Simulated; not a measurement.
All-electron atom: Pu55+ in [Kr] 4d3.

Method: scalar-relativistic Kohn-Sham, exchange-only LDA, spin-polarised, spherical densities, point nucleus; open shells are filled with parallel spins first (spin-orbit coupling, left out, can overturn this in heavy ions); computed with a radial shooting solver on a logarithmic mesh with Libxc functionals.

Energy parts (eV):
total: -741186.63
kinetic: 892658.17
electron-nucleus: -1763635.59
Hartree: 139250.53
exchange: -9459.74

Orbitals (lengths in bohr, moments of r in powers of bohr; <r^-3> diverges for s and p1/2):
| orbital | occ. | eigenvalue (eV) | <r^-3> |
|---|---|---|---|
| 1s up | 1 | -125320.9 | - |
| 1s down | 1 | -125320.7 | - |
| 2s up | 1 | -26056.15 | - |
| 2s down | 1 | -26051.40 | - |
| 2p up | 3 | -21997.47 | 52150 |
| 2p down | 3 | -21993.25 | 52160 |
| 3s up | 1 | -8756.610 | - |
| 3s down | 1 | -8753.220 | - |
| 3p up | 3 | -7627.666 | 13150 |
| 3p down | 3 | -7623.985 | 13160 |
| 3d up | 5 | -6713.685 | 1438 |
| 3d down | 5 | -6709.117 | 1438 |
| 4s up | 1 | -4076.840 | - |
| 4s down | 1 | -4064.811 | - |
| 4p up | 3 | -3663.447 | 4460 |
| 4p down | 3 | -3651.590 | 4455 |
| 4d up | 3 | -3300.811 | 481.2 |
| 4d down | 0 | -3288.901 | 481.1 |

The highest occupied level is 4d up at -3300.8 eV. Spin moment in Bohr magnetons: 3.

Time and hardware: the run behind this took 0.21 s (wall time) on one thread (processor not recorded).
